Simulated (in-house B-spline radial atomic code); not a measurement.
Orbital energies and mean radii along the 53-electron series, configuration [Kr] 4d10 4f7. The effective charge is n√(-2ε), a non-relativistic measure. Computed with an all-electron radial atomic-structure program (B-spline basis): Dirac-Hartree-Fock, average of the configuration, finite nuclei.

For ions that NIST doesn't list, the configuration is carried over from the isoelectronic series.

| ion | Z | energy of 4p1/2 (Eh) | mean radius of 4p1/2 (bohr) | energy of 4f5/2 (Eh) | mean radius of 4f5/2 (bohr) | effective charge of 4p1/2 |
| --- | --- | --- | --- | --- | --- | --- |
| Rf51+ | 104 | -155.4 | 0.24867 | -105.72 | 0.25511 | 70.517 |
| Db52+ | 105 | -160.94 | 0.24449 | -109.51 | 0.25127 | 71.765 |
| Sg53+ | 106 | -166.63 | 0.24039 | -113.36 | 0.24756 | 73.021 |
| Bh54+ | 107 | -172.45 | 0.23637 | -117.28 | 0.24395 | 74.285 |
| Hs55+ | 108 | -178.41 | 0.23242 | -121.27 | 0.24044 | 75.558 |
| Mt56+ | 109 | -184.51 | 0.22855 | -125.31 | 0.23704 | 76.84 |
| Ds57+ | 110 | ? | ? | ? | ? | ? |
| Rg58+ | 111 | -197.18 | 0.221 | -133.6 | 0.23051 | 79.435 |
| Cn59+ | 112 | -203.76 | 0.21733 | -137.84 | 0.22738 | 80.748 |
| Fl61+ | 114 | ? | ? | ? | ? | ? |
| Mc62+ | 115 | -224.49 | 0.20663 | -150.95 | 0.21847 | 84.757 |
| Lv63+ | 116 | ? | ? | ? | ? | ? |
| Ts64+ | 117 | -239.23 | 0.19976 | -160.01 | 0.21291 | 87.495 |
| Og65+ | 118 | -246.89 | 0.19639 | -164.64 | 0.21023 | 88.885 |

Q: Fill in the row of Ds57+.

A: energy of 4p1/2 (Eh): -190.77; mean radius of 4p1/2 (bohr): 0.22474; energy of 4f5/2 (Eh): -129.43; mean radius of 4f5/2 (bohr): 0.23373; effective charge of 4p1/2: 78.132.

Q: Fill in the row of Fl61+.

A: energy of 4p1/2 (Eh): -217.4; mean radius of 4p1/2 (bohr): 0.21014; energy of 4f5/2 (Eh): -146.52; mean radius of 4f5/2 (bohr): 0.22136; effective charge of 4p1/2: 83.408.

Q: Fill in the row of Lv63+.

A: energy of 4p1/2 (Eh): -231.76; mean radius of 4p1/2 (bohr): 0.20317; energy of 4f5/2 (Eh): -155.45; mean radius of 4f5/2 (bohr): 0.21565; effective charge of 4p1/2: 86.119.

Q: How does the screening of 4p1/2 change?

A: Z less the effective charge goes from 33.48 at Z = 104 to 29.12 at Z = 118.

Timing: 14 timed runs behind this took 0.53 to 1.5 s of wall time each (median 0.93 s), on one thread (processor not recorded).
